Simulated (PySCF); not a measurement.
Predicted microwave data (PBE0-D3(BJ)/def2-SVP geometry optimisation, gas phase (PySCF 2.14.0)) for one isomer of CH7FGeSi:

- Rotational constants: A = 5333, B = 1820, C = 1416 MHz
- Dipole components: |μa| = 0.88 D, |μb| = 1.26 D, |μc| = 0.10 D
- Inertial defect: -15.56 u·Å²
- κ: -0.79

Task: Which candidate fits, each taken in the one conformer that was computed?
A. `[F:1][CH2:2][SiH2:3][GeH3:4]` with F1–C2–Si3–Ge4 -6°
B. `[F:1][GeH2:2][CH2:3][SiH3:4]` with F1–Ge2–C3–Si4 -56°
C. `[F:1][SiH2:2][CH2:3][GeH3:4]` with F1–Si2–C3–Ge4 179°
D. `[CH3][Ge@H]([F])[SiH3]`
E. `C[Si@H](F)[GeH3]`

Result: A. It is FC[SiH2][GeH3], an asymmetric top. The candidates at the same level (rigid rotor, commonest isotopes):

```tsv
SMILES	A (MHz)	B (MHz)	C (MHz)	μa (D)	μb (D)	μc (D)	Δ (u·Å²)	point group	rotor
C[Si@H](F)[GeH3]	5572	1729	1440	0.09	1.71	0.27	-32.05	C1	asymmetric top
[F][GeH2][CH2][SiH3]	6659	1785	1536	0.44	2.44	0.20	-29.93	C1	near-prolate asymmetric top
FC[SiH2][GeH3]	5333	1820	1416	0.88	1.26	0.10	-15.56	near Cs	asymmetric top
[CH3][Ge@H]([F])[SiH3]	4902	2416	1901	0.33	2.24	0.48	-46.37	C1	asymmetric top
F[SiH2][CH2][GeH3]	15196	1106	1065	1.48	0.21	0.02	-15.56	–	near-prolate asymmetric top
```

`C[Si@H](F)[GeH3]` has B 5 % too low; `[CH3][Ge@H]([F])[SiH3]` has C 34 % too high; `[F][GeH2][CH2][SiH3]` has A 25 % too high; `F[SiH2][CH2][GeH3]` has A 185 % too high. No structure here is proved a minimum.

Time and hardware: 5 timed runs behind this (PBE0-D3(BJ)/def2-SVP geometry optimisation; inputs of 11 atoms) needed 22 to 63 s of wall time each (median 24 s), on one thread of Arm Neoverse V1 (where recorded). Some hosts were shared with other jobs, which can slow a run.
